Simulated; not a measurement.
Ac3+, 86 electrons, occupied as [Rn] (the NIST ground configuration). All-electron calculation, scalar-relativistic Kohn-Sham, LDA (Slater exchange, VWN5 correlation), spin-unpolarised, spherical densities, finite nucleus; Fermi nuclear charge, rms radius 5.6697 fm. Program: a radial shooting solver on a logarithmic mesh with Libxc functionals.

Normalised radial functions P(r) = r R(r), r in bohr:

r             4f       5d
0.001959  0.0000   0.0001
0.002299  0.0000   0.0002
0.002677  0.0000   0.0003
0.003141  0.0000   0.0004
0.003657  0.0000   0.0006
0.004291  0.0000   0.0010
0.005036  0.0000   0.0015
0.005862  0.0000   0.0022
0.00688   0.0001   0.0034
0.008009  0.0001   0.0050
0.009399  0.0002   0.0076
0.01094   0.0004   0.0112
0.01284   0.0007   0.0166
0.01495   0.0013   0.0241
0.01754   0.0023   0.0353
0.02042   0.0038   0.0502
0.02396   0.0067   0.0717
0.0279    0.0111   0.0991
0.03274   0.0189   0.1366
0.03842   0.0316   0.1838
0.04473   0.0507   0.2374
0.05249   0.0820   0.3004
0.0611    0.1267   0.3613
0.0717    0.1955   0.4168
0.08348   0.2877   0.4483
0.09796   0.4191   0.4421
0.114     0.5798   0.3829
0.1338    0.7854   0.2533
0.1558    1.0065   0.0676
0.1828    1.2469  -0.1723
0.2146    1.4652  -0.4133
0.2498    1.6191  -0.5860
0.2931    1.6927  -0.6472
0.3412    1.6604  -0.5519
0.4004    1.5189  -0.2866
0.4662    1.3012   0.0826
0.5471    1.0204   0.5138
0.6369    0.7450   0.8739
0.7474    0.4851   1.1185
0.8701    0.2911   1.1846
1.021     0.1505   1.0895
1.189     0.0707   0.8914
1.395     0.0274   0.6387
1.637     0.0089   0.4032
1.906     0.0025   0.2301
2.236     0.0005   0.1105
2.603     0.0001   0.0473
3.055     0.0000   0.0161
3.557     0.0000   0.0047
4.174     0.0000   0.0010
4.859     0.0000   0.0002
5.702     0.0000   0.0000
6.638     0.0000   0.0000
7.79      0.0000   0.0000
9.068     0.0000   0.0000
10.64     0.0000   0.0000

4f: eigenvalue -323.28 eV, 0 radial nodes, <r> = 0.379 bohr, 90 % of the charge inside 0.590 bohr. 5d: eigenvalue -102.22 eV, 2 radial nodes at r = 0.163, 0.452 bohr, <r> = 0.960 bohr, 90 % of the charge inside 1.40 bohr.

The run behind this took 0.17 s on one thread of AMD EPYC 7R43. The host was shared with other jobs.
